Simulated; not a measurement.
Cost and result up the ladder for (EtBe-mu-NH2)2 (C₄H₁₄Be₂N₂) (22 atoms). The state is a singlet with charge 0. Geometry: PBE-D4/def2-SVP.

```xyz
22

Be    0.1460   -1.4418    0.5082
Be   -0.2791    0.7332    1.0046
C     0.2728   -2.7048   -0.6448
C    -0.0638   -2.2096   -2.0705
C    -0.6889    2.3479    0.6081
C     0.4473    3.2533    0.1025
N    -1.2041   -0.6904    1.2665
N     1.1916   -0.1541    0.9583
H     1.2962   -3.1472   -0.6503
H    -0.4066   -3.5515   -0.3898
H    -1.0956   -1.7987   -2.1363
H     0.6172   -1.3938   -2.4001
H     0.0050   -3.0051   -2.8462
H    -1.2738   -0.9316    2.2681
H    -2.1563   -0.7969    0.8959
H    -1.1621    2.8145    1.5080
H    -1.5230    2.3414   -0.1353
H     0.8995    2.8608   -0.8344
H     1.2762    3.3267    0.8400
H     0.1275    4.2965   -0.1175
H     1.9783    0.1392    0.3661
H     1.5957   -0.2882    1.8990
```

The program on 4 threads of Arm Neoverse V1 on a shared host. Times are rough, and most runs start from the orbitals of an earlier one. CAM-B3LYP-D4/def2-TZVP serves as the yardstick here, not as an exact answer. Differences are given only for rows in sets of like size (and for xTB, whose basis is part of the method), since another set adds its own error. Binding counts from free atoms at the same level (Be singlet, C triplet, N quartet, H doublet; other spins of the atoms weren't run), without zero-point energy or a counterpoise term.

Correlated methods freeze 6 core orbitals.

Correlated methods converge slowly with the basis.

```tsv
level	functions	wall time
PBE-D4/def2-SVP	172	2.4 s
PBE0-D4/def2-SVP	172	3.5 s
BLYP-D4/def2-TZVP	308	4.9 s
PBE-D4/def2-TZVP (with forces)	308	5.5 s
CAM-B3LYP-D4/def2-TZVP	308	8 s
r2SCAN-D4/def2-TZVP	308	8 s
MP2/def2-TZVP	308	8 s
PBE0-D4/def2-TZVP	308	9 s
B97M-V/def2-TZVP	308	21 s
```

(1) Estimate what each level gives for the binding energy per atom (eV).

## Answers

(1) 
| level | binding energy per atom (eV) | difference from CAM-B3LYP-D4/def2-TZVP (eV) |
| --- | --- | --- |
| PBE-D4/def2-SVP | 3.95 | – |
| PBE0-D4/def2-SVP | 3.90 | – |
| BLYP-D4/def2-TZVP | 3.86 | -0.03 |
| PBE-D4/def2-TZVP (with forces) | 3.92 | 0.04 |
| CAM-B3LYP-D4/def2-TZVP | 3.88 | 0.00 |
| r2SCAN-D4/def2-TZVP | 3.86 | -0.02 |
| MP2/def2-TZVP | 3.73 | -0.15 |
| PBE0-D4/def2-TZVP | 3.87 | -0.02 |
| B97M-V/def2-TZVP | 3.84 | -0.04 |
